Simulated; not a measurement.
Calculated with an electronic-structure code (gas phase, PBE0-D4/def2-TZVP geometries, no zero-point term in ΔE). CCSD(T)/CBS is the MP2 limit (def2-TZVPP, def2-QZVPP) plus CCSD(T) − MP2 in def2-TZVPP, frozen cores. This one scheme is used for every species. DFT in def2-TZVPP. B3LYP here is the variant with VWN-RPA as its local correlation; programs differ in this. HSE06 is defined as in plane-wave codes. Each species was taken in one conformer, which may not be the lowest.

`CO[SiH2][SiH2]Cl` + ethanol → `CCO[SiH2]OC` + `[SiH3]Cl`  (cleavage of the Si–Si bond)

`CO[SiH2][SiH2]Cl`:

Z-matrix (Å, degrees):
```
C
O 1 1.411
H 1 1.091 2 108.3
H 1 1.096 2 111.3 3 -119.3
H 1 1.096 2 111.3 3 119.3
Si 2 1.645 1 122.8 3 -180.0
Si 6 2.339 2 106.7 1 -179.9
H 6 1.492 2 111.1 1 -59.6
H 6 1.492 2 111.1 1 59.8
Cl 7 2.068 6 106.4 2 179.7
H 7 1.484 6 112.7 2 61.7
H 7 1.484 6 112.7 2 -62.2
```

`CCO`:

Cartesian coordinates in Å:
```
C -0.448 0.678 -0.417
C -0.006 -0.417 0.530
O 0.905 -1.320 -0.061
H -1.188 1.327 0.058
H -0.889 0.251 -1.319
H 0.398 1.305 -0.715
H -0.863 -1.023 0.833
H 0.418 0.022 1.445
H 1.673 -0.823 -0.354
```

`CCO[SiH2]OC`:

Z-matrix (Å, degrees):
```
C
C 1 1.508
H 1 1.093 2 110.4
H 1 1.092 2 110.6 3 120.1
H 1 1.092 2 110.5 3 -120.0
O 2 1.417 1 109.5 3 179.0
H 2 1.098 1 110.3 3 -59.8
H 2 1.097 1 110.4 3 58.5
Si 6 1.636 2 123.7 1 161.0
O 9 1.637 6 113.7 2 67.0
H 9 1.483 6 110.5 2 -49.9
H 9 1.483 6 104.5 2 -172.6
C 10 1.409 9 123.4 6 66.1
H 13 1.097 10 111.7 9 45.9
H 13 1.095 10 111.2 9 -75.3
H 13 1.091 10 108.4 9 165.3
```

`[SiH3]Cl`:

Z-matrix (Å, degrees):
```
Si
Cl 1 2.054
H 1 1.481 2 108.5
H 1 1.481 2 108.5 3 -120.0
H 1 1.481 2 108.5 3 120.0
```

```csv
level,ΔE (kJ/mol),difference from CCSD(T)/CBS
LDA (SPW92),-105.7,16.2
PBE-D4,-98.3,23.6
revPBE-D4,-99.2,22.7
r2SCAN-D4,-117.7,4.2
B97M-V,-118.1,3.8
PBE0-D4,-104.9,17.0
B3LYP-D4,-120.4,1.5
r2SCANh-D4,-118.5,3.4
r2SCAN0-D4,-119.8,2.1
HSE06-D4,-104.6,17.3
BHLYP-D4,-128.4,-6.5
CAM-B3LYP-D4,-127.9,-6.0
ωB97X-V,-119.6,2.3
ωB97M-V,-125.7,-3.8
B2PLYP,-126.0,-4.1
PBE-QIDH,-118.2,3.7
PBE,-97.9,24.0
revPBE,-94.8,27.1
r2SCAN,-117.2,4.7
PBE0,-104.6,17.3
B3LYP,-120.2,1.7
r2SCANh,-118.1,3.8
r2SCAN0,-119.4,2.5
HSE06,-104.4,17.5
BHLYP,-130.2,-8.3
CAM-B3LYP,-127.8,-5.9
LC-ωPBE,-113.2,8.7
RPA@PBE/def2-TZVPP,-124.1,-2.2
HF/def2-SVP,-129.9,-8.0
MP2/def2-SVP,-127.7,-5.8
HF/def2-TZVPP,-140.1,-18.2
MP2/def2-TZVPP,-130.9,-9.0
SCS-MP2/def2-TZVPP,-132.9,-11.0
CCSD/def2-TZVPP,-125.7,-3.8
CCSD(T)/def2-TZVPP,-123.9,-2.0
HF/def2-QZVPP,-141.8,-19.9
SCS-MP2/def2-QZVPP,-132.3,-10.4
HF/CBS(def2),-142.1,-20.2
MP2/CBS(def2),-128.9,-7.0
CCSD/CBS(def2),-123.8,-1.9
CCSD(T)/CBS,-121.9,0
```

Largest T1 diagnostic among the species: 0.011.

From BLYP to BHLYP (50 % exact exchange), in def2-TZVPP and without D4, ΔE moves by −15.1 kJ/mol. In def2-TZVPP, CCSD(T) changes the Hartree–Fock value by +16.2 kJ/mol (the triples alone add +1.9 kJ/mol) and MP2 changes it by +9.2 kJ/mol.

CCSD(T)/CBS has its own doubt, a few kJ/mol and more with outer-core shells, so smaller differences from it don't rank the levels.

Wall times of runs on species here (5 to 16 atoms): HSE06-D4/def2-TZVPP single point, 1.3 s on 2 threads; PBE-D4/def2-TZVPP single point (4 runs), 1.1 to 3.5 s each on 2 to 4 threads, plus one NVIDIA H100 GPU for one of the runs; r2SCANh-D4/def2-TZVPP single point (4 runs), 2.3 to 7 s each on 2 to 4 threads, plus one NVIDIA H100 GPU for one of the runs; LC-wPBE/def2-TZVPP single point (2 runs), 3.3 to 5.5 s each on 3 to 4 threads, plus one NVIDIA H100 GPU for one of the runs; MP2/def2-QZVPP single point (3 runs), 5.5 to 28 s each on 2 to 4 threads, plus one NVIDIA H100 GPU for one of the runs; PBE0-D4/def2-TZVP vibrational analysis (4 runs), 13 s to 3.2 min each on 2 to 4 threads, plus one NVIDIA H100 GPU for one of the runs. The processor was Arm Neoverse V1 (where recorded). Some hosts and some GPUs were shared, and the program was a development build.
